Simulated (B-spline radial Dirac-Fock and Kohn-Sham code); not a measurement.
**Core and valence levels of Po⁶⁺**

System: the Po⁶⁺ ion, 1s2 2s2 2p6 3s2 3p6 3d10 4s2 4p6 4d10 4f14 5s2 5p6 5d10; nuclear rms radius 5.5628 fm (A = 209).

Model: Dirac-Fock energy differences between relaxed states, corrected for Breit and QED terms. Program: a radial B-spline solver. The model has no electron correlation. Energies are counted from the vacuum level.

All terms are in eV, carry their sign (relaxation lowers the binding energy) and add up to the binding energy; ⟨r⟩ is the mean radius of the orbital in the initial state.

```csv
subshell,−ε (Koopmans),relaxation,Gaunt,retardation,QED,binding energy,⟨r⟩ (bohr)
1s,93807.7,-94.47,-387.18,36.61,-185.85,93176.8,0.016
2s,17141.8,-55.75,-44.79,3.33,-29.06,17015.5,0.065
2p1/2,16450.1,-60.94,-76.41,7.79,-1.15,16319.4,0.053
2p3/2,13990.1,-56.40,-50.45,11.41,-3.41,13891.2,0.062
3s,4287.2,-30.29,-8.42,0.58,-6.82,4242.2,0.168
3p1/2,3976.0,-31.64,-14.64,1.26,-0.46,3930.5,0.159
3p3/2,3416.6,-29.14,-9.25,2.22,-0.89,3379.5,0.175
3d3/2,2914.1,-32.45,-6.46,0.60,0.49,2876.3,0.152
3d5/2,2797.0,-31.59,-4.44,0.66,0.19,2761.8,0.157
4s,1091.0,-11.97,-1.79,0.12,-1.74,1075.6,0.370
4p1/2,954.2,-11.99,-3.20,0.27,-0.09,939.2,0.371
4p3/2,813.6,-10.62,-1.81,0.50,-0.20,801.5,0.404
4d3/2,591.4,-10.61,-0.92,0.07,0.13,580.0,0.407
4d5/2,564.8,-10.19,-0.47,0.09,0.06,554.3,0.417
4f5/2,274.0,-10.39,0.19,-0.07,0.10,263.8,0.424
4f7/2,267.8,-10.16,0.38,-0.07,0.08,258.0,0.430
5s,265.7,-2.61,-0.32,0.02,-0.37,262.4,0.819
5p1/2,215.6,-2.34,-0.55,0.04,-0.01,212.7,0.866
5p3/2,187.5,-1.86,-0.28,0.09,-0.03,185.5,0.944
5d3/2,112.8,-1.32,-0.06,0.00,0.02,111.4,1.110
5d5/2,109.0,-1.19,0.00,0.00,0.01,107.8,1.143
```

For the deepest level, K (1s), the Breit terms make up -0.376 % of the binding energy, QED -0.199 % and orbital relaxation -0.101 %.

Spin-orbit splittings: 2p 2428.2 eV, 3p 551.0 eV, 3d 114.5 eV, 4p 137.7 eV, 4d 25.69 eV, 4f 5.76 eV, 5p 27.28 eV, 5d 3.61 eV.

Going to the tabulated ground configuration of the next ion removes an electron from O5 (5d5/2), computed at 107.8 eV. NIST lists 108 ± 2 eV as the ionisation energy of this species (theoretical), +0.22 eV from the computed value, within the stated uncertainty.
